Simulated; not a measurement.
Gas-phase electronic energies from the program, PBE0-D4/def2-TZVP geometries. CCSD(T)/CBS adds triple-zeta CCSD(T) − MP2 to the extrapolated MP2 energy (def2 sets, frozen cores). This one scheme is used for every species. Functionals use def2-TZVPP. No spin–orbit coupling; open shells (•) take unrestricted orbitals. Each species was taken in one conformer, which may not be the lowest.

Consider the homolysis of the B–N bond: `CN(C)B(F)F` → `F[B]F`• + `C[N]C`•.

| species | PBE0 energy (Eh) |
| --- | --- |
| `CN(C)B(F)F` | -359.03886 |
| `F[B]F`• | -224.44581 |
| `C[N]C`• | -134.39408 |

Q: Work out ΔE.

A: ΔE = (-224.44581) + (-134.39408) − (-359.03886) = 0.19897 Eh = +5.41 eV. CCSD(T)/CBS gives +5.72 eV.

Largest T1 diagnostic among the species: 0.015.

The D4 term adds +0.14 eV with B3LYP and +0.07 eV with PBE0; it sums over pairs of atoms, weighted by their polarisabilities, and B3LYP, whose exchange is more repulsive, gets the larger term. From PBE to PBE0 (25 % exact exchange), in def2-TZVPP and without D4, ΔE moves by +0.09 eV.

B3LYP here is the variant with VWN-RPA as its local correlation; programs differ in this.

Wall-clock times of runs on species here (3 to 12 atoms): PBE0-D4/def2-TZVPP single point (3 runs), 0.85 to 3.4 s each; PBE0-D4/def2-TZVP vibrational analysis (3 runs), 7 s to 3.2 min each. They ran on 2 to 4 threads of Arm Neoverse V1 (where recorded). Some hosts were shared, so the times are rough. The program was a development build.
